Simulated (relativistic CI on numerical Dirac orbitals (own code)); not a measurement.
# Electric-dipole transitions in Ds55+

Method of calculation: Dirac-Coulomb-Breit CI, KLI orbitals optimised for each configuration, a model potential for QED, unscaled Slater integrals (own radial code, finite nucleus).

CI space (outside the closed core [Ar] 3d10): 4s2 4p6 4d10 4f9, 4s2 4p6 4d9 4f10, 4s2 4p5 4d10 4f10, 4s2 4p6 4d10 4f7 5s2, 4s 4p6 4d10 4f10, 4p6 4d10 4f11, 4p6 4d10 4f10 5s, 4p6 4d10 4f9 5s2. Levels of other configurations are missing.

```tsv
λ vac (nm)	Lower	Upper	A (s⁻¹)	E lower (10³ cm⁻¹)	E upper (10³ cm⁻¹)
2.8947	4s2 4p6 4d10 4f9 4K°_17/2 [12]	4s2 4p6 4d9 4f10 4L_19/2 [200]	2.52e+10	311.3	3765.9
2.8990	4s2 4p6 4d10 4f9 4M°_21/2 [13]	4s2 4p6 4d9 4f10 4L_19/2 [200]	3.56e+09	316.5	3765.9
2.9021	4s2 4p6 4d10 4f9 4L°_19/2 [14]	4s2 4p6 4d9 4f10 4L_19/2 [200]	4.66e+09	320.2	3765.9
2.9263	4s2 4p6 4d10 4f9 4M°_21/2 [13]	4s2 4p6 4d9 4f10 6L_21/2 [199]	1.25e+10	316.5	3733.8
2.9295	4s2 4p6 4d10 4f9 4L°_19/2 [14]	4s2 4p6 4d9 4f10 6L_21/2 [199]	1.27e+10	320.2	3733.8
3.0104	4s2 4p6 4d10 4f9 2L°_17/2 [30]	4s2 4p6 4d9 4f10 4L_19/2 [200]	2.84e+09	444.1	3765.9
3.1550	4s2 4p6 4d10 4f9 4K°_17/2 [53]	4s2 4p6 4d9 4f10 4L_19/2 [200]	8.09e+07	596.3	3765.9
3.1571	4s2 4p6 4d10 4f9 4M°_19/2 [54]	4s2 4p6 4d9 4f10 4L_19/2 [200]	5.36e+07	598.5	3765.9
3.1859	4s2 4p6 4d10 4f9 4L°_19/2 [59]	4s2 4p6 4d9 4f10 4L_19/2 [200]	7.78e+06	627.1	3765.9
3.1895	4s2 4p6 4d10 4f9 4M°_19/2 [54]	4s2 4p6 4d9 4f10 6L_21/2 [199]	5.72e+08	598.5	3733.8
3.2072	4s2 4p6 4d10 4f9 2L°_17/2 [65]	4s2 4p6 4d9 4f10 4L_19/2 [200]	6.38e+08	647.9	3765.9
3.2189	4s2 4p6 4d10 4f9 4L°_19/2 [59]	4s2 4p6 4d9 4f10 6L_21/2 [199]	2.72e+06	627.1	3733.8
3.2571	4s2 4p6 4d10 4f9 2L°_17/2 [81]	4s2 4p6 4d9 4f10 4L_19/2 [200]	4.41e+08	695.7	3765.9
3.3068	4s2 4p6 4d10 4f9 2M°_19/2 [89]	4s2 4p6 4d9 4f10 4L_19/2 [200]	1.27e+06	741.8	3765.9
3.3106	4s2 4p6 4d10 4f9 2M°_17/2 [93]	4s2 4p6 4d9 4f10 4L_19/2 [200]	3.35e+07	745.3	3765.9
3.3423	4s2 4p6 4d10 4f9 2M°_19/2 [89]	4s2 4p6 4d9 4f10 6L_21/2 [199]	8.13e+05	741.8	3733.8
3.4986	4s2 4p6 4d10 4f9 4M°_17/2 [127]	4s2 4p6 4d9 4f10 4L_19/2 [200]	2.47e+06	907.6	3765.9
3.6085	4s2 4p6 4d10 4f9 2M°_19/2 [142]	4s2 4p6 4d9 4f10 6L_21/2 [199]	3.53e+05	962.5	3733.8
3.7648	4s2 4p6 4d10 4f9 2L°_17/2 [167]	4s2 4p6 4d9 4f10 4L_19/2 [200]	4.35e+05	1109.7	3765.9
```

Terms are leading LS components. Brackets give the number of a level in order of energy, since labels repeat. The list gives strong lines, with weight on those to low levels, without lines whose two gauges differ by over a factor of 2.5, among the lowest 200 of 2768 levels, so that lines to higher ones, which can be the strongest, are missing. Levels whose partners in the same complex of configurations lie outside the list can be far off, and so can their lines. Rates are taken at the computed energies, electric ones in the length gauge.

At this charge energies of transitions that change n are usually good to better than 1 %, and those within a shell (Δn = 0) to a few per cent.

Question: From the table, what is the radiative lifetime of 4s2 4p6 4d9 4f10 4L_19/2?

Answer: The listed rates from this level add up to about 3.76e+10 s⁻¹, 100 % of its decay; with all channels τ = 2.66e-11 s.

LS names give the leading component of a level, which can be under half, so a name can repeat, a term be missing and a line seem to break the LS rules.

The calculation behind this took 3.3 s of wall time on one thread (processor not recorded).
